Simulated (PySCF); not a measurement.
Correlation energy of Po²⁺ (polonium, charge +2)

[Xe] 4f14 5d10 6s2 6p2, high-spin 3P determinant. Computed with PySCF 2.14 in x2c-QZVPPall (16s10p9d6f1g, 142 functions), with scalar relativity by spin-free X2C-1e. Frozen: [Kr] 4d10 4f14; 22 electrons correlated.

MP2 pair energies summed by pair of shells (mhartree):

```tsv
pair	energy	share (%)
5d-5d	-273.19	42.5
5p-5d	-94.93	14.8
5d-6s	-89.57	13.9
5d-6p	-51.16	8.0
5p-5p	-32.49	5.1
6s-6p	-26.69	4.2
5s-5d	-21.05	3.3
5s-5p	-14.49	2.3
6s-6s	-12.05	1.9
5p-6s	-12.05	1.9
5p-6p	-5.99	0.9
6p-6p	-4.00	0.6
5s-5s	-2.93	0.5
5s-6s	-1.37	0.2
5s-6p	-0.69	0.1
```

Total MP2 correlation energy: -642.65 mhartree.

Same-spin part -227.66 and opposite-spin part -414.99 mhartree; SCS-MP2 scales them by 1/3 and 6/5 to -573.88 mhartree.

This basis was not built for core-valence correlation, so the inner-shell part is incomplete.

Spin-orbit coupling is strong in this species, so the high-spin LS determinant is a model state.
